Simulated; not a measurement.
Reaction (hydrogenolysis of the Sn–N bond): `C[NH][SnH]([F])[O]C` + H₂ → `C[O][SnH2][F]` + CH₃NH₂

Isolated molecules relaxed with PBE0-D4/def2-TZVP; ΔE leaves out vibrations. CCSD(T)/CBS is the MP2 limit (def2-TZVPP, def2-QZVPP) plus CCSD(T) − MP2 in def2-TZVPP, frozen cores. This one scheme is used for every species. Functionals use def2-TZVPP. B3LYP here is the variant with VWN-RPA as its local correlation; programs differ in this. Elements past krypton have def2 core potentials. For Sn outer-core shells are correlated without core-valence functions, which leaves a few kJ/mol of doubt a bond. Each species was taken in one conformer, which may not be the lowest.

CCSD(T)/CBS gives -10.2 kJ/mol.

Question: Another level gave -23.3 kJ/mol. Which?
A. PBE0-D4/def2-TZVPP
B. B3LYP-D4/def2-TZVPP
C. SCS-MP2/def2-TZVPP
D. PBE0/def2-TZVPP

Answer: A. PBE0-D4 -23.3, PBE0 -30.6, SCS-MP2/def2-TZVPP -13.8, B3LYP-D4 -18.4 kJ/mol.

Largest T1 diagnostic among the species: 0.014.

The D4 term adds +12.8 kJ/mol with B3LYP and +7.3 kJ/mol with PBE0; it sums over pairs of atoms, weighted by their polarisabilities, and B3LYP, whose exchange is more repulsive, gets the larger term. In def2-TZVPP, CCSD(T) changes the Hartree–Fock value by +27.7 kJ/mol (the triples alone add +6.3 kJ/mol) and MP2 changes it by +35.7 kJ/mol. From PBE to PBE0 (25 % exact exchange), in def2-TZVPP and without D4, ΔE moves by −4.5 kJ/mol.

CCSD(T)/CBS has its own doubt, a few kJ/mol and more with outer-core shells, so smaller differences from it don't rank the levels.

Wall times of runs on species here (2 to 9 atoms): CCSD(T)/def2-QZVPP single point, 0.15 s on 2 threads; PBE0-D4/def2-TZVP vibrational analysis (3 runs), 0.15 to 75 s each on 2 to 4 threads. The processor wasn't recorded. The program was a development build.
